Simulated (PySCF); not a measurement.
Isomers of C5H8F2SSi, mass 166.008 u with the commonest isotopes. Method: PBE0/pcSseg-1 in PySCF (dipole) on a GFN2-xTB geometry, gas phase. One conformer each, none proved a minimum here; rigid rotors.

Question: Order these by rotational constant C, largest first.
A. `[F:1][CH2:2][C@@H:3]1[CH2:4][Si@@H:5]([F:6])[CH2:7][C:8]1=[S:9]` with F1–C2–C3–C4 53°, C2–C3–C4–Si5 -84°, C3–C4–Si5–F6 -132°, C4–Si5–C7–C8 -1°, Si5–C7–C8–S9 -156°
B. `[CH3:1][C:2]1([SiH:3]([F:4])[F:5])[CH2:6][C:7](=[S:8])[CH2:9]1` with C1–C2–Si3–F4 177°
C. `[F:1][C@@H:2]1[CH2:3][C@@:4]1([F:5])[C@H:6]1[CH2:7][SiH2:8][S:9]1` with C3–C4–C6–C7 -74°
D. `[CH2:1]=[CH:2][SiH2:3][C@@H:4]1[S:5][C@H:6]1[CH:7]([F:8])[F:9]` with C1–C2–Si3–C4 -10°, C2–Si3–C4–S5 162°, S5–C6–C7–F8 148°
E. `F[Si@@H]1C[C@]2(F)CC[C@H]1S2`
F. `[F:1][C@@H:2]1[CH2:3][C@@:4]1([F:5])[C@@H:6]1[CH2:7][SiH2:8][S:9]1` with C3–C4–C6–C7 150°
G. `[F:1][C@@H:2]1[CH2:3][S:4][CH:5]=[CH:6][CH2:7][Si@@H:8]1[F:9]` with F1–C2–C3–S4 -97°, C2–C3–S4–C5 66°, C3–S4–C5–C6 -90°, C5–C6–C7–Si8 34°

Answer: E (971.6 MHz), G (937.1 MHz), F (743.3 MHz), A (712.5 MHz), C (649.9 MHz), B (583.9 MHz), D (555.8 MHz).

Question: Order these by dipole moment, largest first.
A. `[CH3:1][C:2]1([SiH:3]([F:4])[F:5])[CH2:6][C:7](=[S:8])[CH2:9]1` with C1–C2–Si3–F4 177°
B. `[F:1][C@@H:2]1[CH2:3][C@@:4]1([F:5])[C@@H:6]1[CH2:7][SiH2:8][S:9]1` with C3–C4–C6–C7 150°
C. `[F:1][C@@H:2]1[CH2:3][S:4][CH:5]=[CH:6][CH2:7][Si@@H:8]1[F:9]` with F1–C2–C3–S4 -97°, C2–C3–S4–C5 66°, C3–S4–C5–C6 -90°, C5–C6–C7–Si8 34°
D. `[CH2:1]=[CH:2][SiH2:3][C@@H:4]1[S:5][C@H:6]1[CH:7]([F:8])[F:9]` with C1–C2–Si3–C4 -10°, C2–Si3–C4–S5 162°, S5–C6–C7–F8 148°
E. `[F:1][CH2:2][C@@H:3]1[CH2:4][Si@@H:5]([F:6])[CH2:7][C:8]1=[S:9]` with F1–C2–C3–C4 53°, C2–C3–C4–Si5 -84°, C3–C4–Si5–F6 -132°, C4–Si5–C7–C8 -1°, Si5–C7–C8–S9 -156°
F. `[F:1][C@@H:2]1[CH2:3][C@@:4]1([F:5])[C@H:6]1[CH2:7][SiH2:8][S:9]1` with C3–C4–C6–C7 -74°
G. `F[Si@@H]1C[C@]2(F)CC[C@H]1S2`

Answer: F (3.47 D), A (3.13 D), E (2.66 D), B (2.41 D), D (2.01 D), C (1.68 D), G (1.37 D).

Question: Order these by rotational constant B, smallest first.
A. `[CH2:1]=[CH:2][SiH2:3][C@@H:4]1[S:5][C@H:6]1[CH:7]([F:8])[F:9]` with C1–C2–Si3–C4 -10°, C2–Si3–C4–S5 162°, S5–C6–C7–F8 148°
B. `[F:1][CH2:2][C@@H:3]1[CH2:4][Si@@H:5]([F:6])[CH2:7][C:8]1=[S:9]` with F1–C2–C3–C4 53°, C2–C3–C4–Si5 -84°, C3–C4–Si5–F6 -132°, C4–Si5–C7–C8 -1°, Si5–C7–C8–S9 -156°
C. `[F:1][C@@H:2]1[CH2:3][S:4][CH:5]=[CH:6][CH2:7][Si@@H:8]1[F:9]` with F1–C2–C3–S4 -97°, C2–C3–S4–C5 66°, C3–S4–C5–C6 -90°, C5–C6–C7–Si8 34°
D. `[CH3:1][C:2]1([SiH:3]([F:4])[F:5])[CH2:6][C:7](=[S:8])[CH2:9]1` with C1–C2–Si3–F4 177°
E. `[CH2:1]=[CH:2][SiH2:3][C@@H:4]1[S:5][C@@H:6]1[CH:7]([F:8])[F:9]` with C1–C2–Si3–C4 130°, C2–Si3–C4–S5 162°, S5–C6–C7–F8 103°
F. `F[Si@@H]1C[C@]2(F)CC[C@H]1S2`
G. `[F:1][C@@H:2]1[CH2:3][C@@:4]1([F:5])[C@H:6]1[CH2:7][SiH2:8][S:9]1` with C3–C4–C6–C7 -74°

Answer: D (654.4 MHz), G (744.5 MHz), E (781.2 MHz), A (808.6 MHz), B (963.5 MHz), F (1034 MHz), C (1078 MHz).

```csv
SMILES,point group,Ia (u·Å²),Ib (u·Å²),Ic (u·Å²),κ,μa (D),μb (D),μc (D)
C=C[SiH2][C@@H]1S[C@H]1C(F)F,C1,337.16,624.98,909.31,-0.46,1.86,0.38,0.68
F[C@@H]1C[C@@]1(F)[C@H]1C[SiH2]S1,C1,208.33,678.85,777.67,-0.89,3.17,0.78,1.16
C=C[SiH2][C@@H]1S[C@@H]1C(F)F,C1,314.58,646.89,893.52,-0.59,1.93,0.40,0.62
F[C@@H]1C[C@@]1(F)[C@@H]1C[SiH2]S1,C1,248.66,652.02,679.87,-0.95,2.38,0.36,0.12
CC1([SiH](F)F)CC(=S)C1,C1,228.73,772.27,865.47,-0.91,1.31,2.44,1.47
FC[C@@H]1C[Si@@H](F)CC1=S,C1,339.30,524.51,709.34,-0.35,0.25,2.54,0.74
F[Si@@H]1C[C@]2(F)CC[C@H]1S2,C1,268.04,488.58,520.16,-0.86,1.11,0.48,0.64
F[C@@H]1CSC=CC[Si@@H]1F,C1,310.34,468.61,539.31,-0.59,1.68,0.00,0.11
```

Cost: 8 timed runs behind this (PBE0/pcSseg-1 NMR shielding; inputs of 17 atoms) took 71 to 97 s of wall time each (median 73 s), on one thread of Arm Neoverse N1. The hosts were shared with other jobs.
